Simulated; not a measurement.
The multiplicity was assumed; other spin states weren't computed. The geometry has Ih symmetry (within 0.05 Å) and had no frequency check at the DFT level, so a distortion to lower symmetry isn't ruled out.

Species: Al12Si (charge 0, multiplicity 1).

Computed with B3LYP-D3(BJ)/def2-SVP. No frequencies were computed at this level.

Input:
```yaml
crystal:
  periodic: [false, false, false]
  atoms:
    - { symbol: Si, position_ang: [0.0196, -0.0242, 0.0036] }
    - { symbol: Al, position_ang: [-1.2768, 2.0432, 1.1493] }
    - { symbol: Al, position_ang: [0.8205, 2.4472, -0.6628] }
    - { symbol: Al, position_ang: [-0.809, -2.4446, 0.6494] }
    - { symbol: Al, position_ang: [1.61, -1.4438, 1.5561] }
    - { symbol: Al, position_ang: [-1.6182, 1.4447, -1.5701] }
    - { symbol: Al, position_ang: [1.3573, 1.3387, 1.875] }
    - { symbol: Al, position_ang: [-0.7785, -0.3489, 2.5189] }
    - { symbol: Al, position_ang: [1.2678, -2.0397, -1.1333] }
    - { symbol: Al, position_ang: [-1.352, -1.3404, -1.8658] }
    - { symbol: Al, position_ang: [0.7836, 0.3541, -2.5163] }
    - { symbol: Al, position_ang: [2.6289, 0.2967, -0.3908] }
    - { symbol: Al, position_ang: [-2.6529, -0.2828, 0.3868] }
basis:
  gaussian: { orbitals: def2-svp }
hamiltonian:
  xc: b3lyp
  dispersion: d3bj
relax:
  max_steps: 150
```

Output:

```
Functional definition: B3LYP
2210 factors; integrals over basis functions are off by at most 3.3e-4 eV
mean field evaluation 1: about -87010.9992 eV, gradient 5.5e1 eV
mean field evaluation 2: about -86940.3923 eV, gradient 1.4e2 eV
mean field evaluation 4: about -87012.3429 eV, gradient 4.8e1 eV
mean field evaluation 8: about -87021.8609 eV, gradient 7.2e-2 eV
mean field evaluation 16: about -87021.8628 eV, gradient 9.1e-5 eV
mean field -87021.86281685 eV, -3197.9944729822 hartree, gradient 4.0e-5 eV, S^2 0.000000; 0 other end points of the search recorded, 0 dependent functions left out
reference -87021.86311360 eV, -3197.9944838876 hartree; 85, 85 occupied and 149, 149 virtual orbitals, 2210 factors
relax step   1: F+E_penalty+E_count = -87024.54297341 eV  Δ(F+E_penalty+E_count) = +0.000e0 eV  max|allowed force component| = 3.367e-1 eV/Å  Δτ_max = 0.0000 Å  (32 SCF iters, accepted)
these checks for a lower state are left out or cut short: starts, cluster_reference, orbital_swaps, neighbouring_geometries, increment
2210 factors; integrals over basis functions are off by at most 3.6e-4 eV
mean field -87021.85103619 eV, -3197.9940400509 hartree, gradient 2.0e-5 eV, S^2 0.000000; 0 other end points of the search recorded, 0 dependent functions left out
reference -87021.85133202 eV, -3197.9940509223 hartree; 85, 85 occupied and 149, 149 virtual orbitals, 2210 factors
relax step   2: F+E_penalty+E_count = -87024.56162488 eV  Δ(F+E_penalty+E_count) = -1.865e-2 eV  max|allowed force component| = 1.553e-1 eV/Å  Δτ_max = 0.0772 Å  (37 SCF iters, accepted)
these checks for a lower state are left out or cut short: starts, cluster_reference, orbital_swaps, neighbouring_geometries, increment
2210 factors; integrals over basis functions are off by at most 3.3e-4 eV
mean field -87021.87264856 eV, -3197.9948342906 hartree, gradient 1.9e-5 eV, S^2 0.000000; 0 other end points of the search recorded, 0 dependent functions left out
reference -87021.87294463 eV, -3197.9948451712 hartree; 85, 85 occupied and 149, 149 virtual orbitals, 2210 factors
relax step   3: F+E_penalty+E_count = -87024.57560668 eV  Δ(F+E_penalty+E_count) = -1.398e-2 eV  max|allowed force component| = 3.831e-3 eV/Å  Δτ_max = 0.0268 Å  (32 SCF iters, accepted)
2210 factors; integrals over basis functions are off by at most 3.3e-4 eV
mean field evaluation 32: about -87021.8726 eV, gradient 1.9e-5 eV
mean field -87021.87264856 eV, -3197.9948342906 hartree, gradient 1.9e-5 eV, S^2 0.000000; 1 other end points of the search recorded, 0 dependent functions left out
reference -87021.87294463 eV, -3197.9948451712 hartree; 85, 85 occupied and 149, 149 virtual orbitals, 2210 factors
Total energy: -87024.57590276 eV, -3198.0941770502 hartree
Atom 0 at     0.000417    -0.000149     0.000102 Å, force    -0.001457     0.001336    -0.001000 eV/Å
Atom 1 at    -1.262159     2.030611     1.143634 Å, force    -0.001166     0.000882    -0.000334 eV/Å
Atom 2 at     0.830351     2.431272    -0.652169 Å, force    -0.001400     0.000658     0.000229 eV/Å
Atom 3 at    -0.833060    -2.430421     0.650789 Å, force     0.003831    -0.002715     0.000402 eV/Å
Atom 4 at     1.605209    -1.424617     1.554956 Å, force     0.001732    -0.002060     0.000989 eV/Å
Atom 5 at    -1.604958     1.423424    -1.555489 Å, force    -0.002094     0.003081    -0.001262 eV/Å
Atom 6 at     1.338271     1.332734     1.859571 Å, force     0.001591     0.000607    -0.000184 eV/Å
Atom 7 at    -0.784419    -0.353089     2.506882 Å, force     0.001285     0.000317     0.002366 eV/Å
Atom 8 at     1.263485    -2.030729    -1.142344 Å, force     0.000760    -0.000692     0.000173 eV/Å
Atom 9 at    -1.338214    -1.332964    -1.859321 Å, force    -0.000984    -0.000991    -0.000049 eV/Å
Atom 10 at     0.785072     0.351123    -2.507132 Å, force    -0.000509     0.000743    -0.001003 eV/Å
Atom 11 at     2.603762     0.297586    -0.396939 Å, force     0.001941    -0.003022     0.002330 eV/Å
Atom 12 at    -2.603458    -0.294580     0.397459 Å, force    -0.003531     0.001856    -0.002657 eV/Å
Dipole moment:    -0.000630     0.000165    -0.000081 e Å
```

Cost: around 2.2 core-minutes (rough).
